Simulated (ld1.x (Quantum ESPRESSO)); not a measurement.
**neptunium (Np): RRKJ pseudisation with LDA (PZ), non-relativistic reference atom.**

The input file (ld1.x (Quantum ESPRESSO) 7.5):

```
&input
   title='Np', zed=93., rel=0, dft='PZ', iswitch=3,
   config='[Rn] 5f4 6d1 7s2 7p0',
   nld=4, rlderiv=3.40, eminld=-5.0, emaxld=5.0, deld=0.02
 /
 &inputp
   pseudotype=2, tm=.false., lloc=-1, rcloc=1.45,
   nlcc=.false.,
   file_pseudopw='Np.UPF', file_wfcaegen='ae.wfc', file_wfcncgen='nc.wfc', file_beta='beta', file_chi='chi'
 /
4
6S  1  0   2.00   0.00  1.50  1.50  0.0
6P  2  1   6.00   0.00  2.25  2.25  0.0
6D  3  2   1.00   0.00  3.15  3.15  0.0
5F  4  3   4.00   0.00  1.20  1.20  0.0
 &test
   configts(1)='5f4 6s2 6p6 6d1 7s2 7p0'
 /
```

Command:

```bash
ld1.x < Np.in > Np.out
```

Resulting log (shortened: banner, matrices, multipoles, cross overlaps and the repeated all-electron block are left out):

```
[... start of the log left out ...]
     s(3S/3S) =  1.000000  <r> =   0.1693  <r2> =    0.0326  r(max) =   0.1580
     s(3P/3P) =  1.000000  <r> =   0.1605  <r2> =    0.0297  r(max) =   0.1484
     s(4S/4S) =  1.000000  <r> =   0.3609  <r2> =    0.1464  r(max) =   0.3430
     s(4P/4P) =  1.000000  <r> =   0.3600  <r2> =    0.1467  r(max) =   0.3387
     s(3D/3D) =  1.000000  <r> =   0.1390  <r2> =    0.0225  r(max) =   0.1156
     s(5S/5S) =  1.000000  <r> =   0.7426  <r2> =    0.6155  r(max) =   0.7081
     s(5P/5P) =  1.000000  <r> =   0.7737  <r2> =    0.6711  r(max) =   0.7261
     s(4D/4D) =  1.000000  <r> =   0.3558  <r2> =    0.1453  r(max) =   0.3262
     s(6S/6S) =  1.000000  <r> =   1.6567  <r2> =    3.0654  r(max) =   1.5180
     s(5D/5D) =  1.000000  <r> =   0.8591  <r2> =    0.8370  r(max) =   0.7826
     s(4F/4F) =  1.000000  <r> =   0.3418  <r2> =    0.1361  r(max) =   0.2773
     s(6P/6P) =  1.000000  <r> =   1.8670  <r2> =    3.9227  r(max) =   1.6568
     s(5F/5F) =  1.000000  <r> =   1.2501  <r2> =    1.8923  r(max) =   0.9679
     s(6D/6D) =  1.000000  <r> =   2.9244  <r2> =   10.1293  r(max) =   2.2365
     s(7S/7S) =  1.000000  <r> =   4.5860  <r2> =   23.7091  r(max) =   3.9745
     s(7P/7P) =  1.000000  <r> =   5.9384  <r2> =   40.1008  r(max) =   5.0400

     ------------------------ End of All-electron run ------------------------

     --------------------- Generating NC pseudopotential ---------------------

      Generating local potential from pseudized AE potential:
      Matching radius rcloc =   1.4500

      Local pseudo, rcloc= 1.444 Estimated cut-off energy=    11.97 Ry

      Wfc   6S  rcut= 1.518  Estimated cut-off energy=       53.61 Ry
     l=   0 Node at 0.57978410
      This function has    1 nodes for 0 < r <    1.518

 %%%%%%%%%%%%%%%%%%%%%%%%%%%%%%%%%%%%%%%%%%%%%%%%%%%%%%%%%%%%%%%%%%%%%%%%%%%%%%
     Error in routine compute_phi (1):
     phi has nodes before r_c
 %%%%%%%%%%%%%%%%%%%%%%%%%%%%%%%%%%%%%%%%%%%%%%%%%%%%%%%%%%%%%%%%%%%%%%%%%%%%%%

     stopping ...
```

The run stopped because the RRKJ expansion in Bessel functions gave a pseudo-wave with a node inside its radius.

The run took about 0.91 s on one core of a shared server CPU.
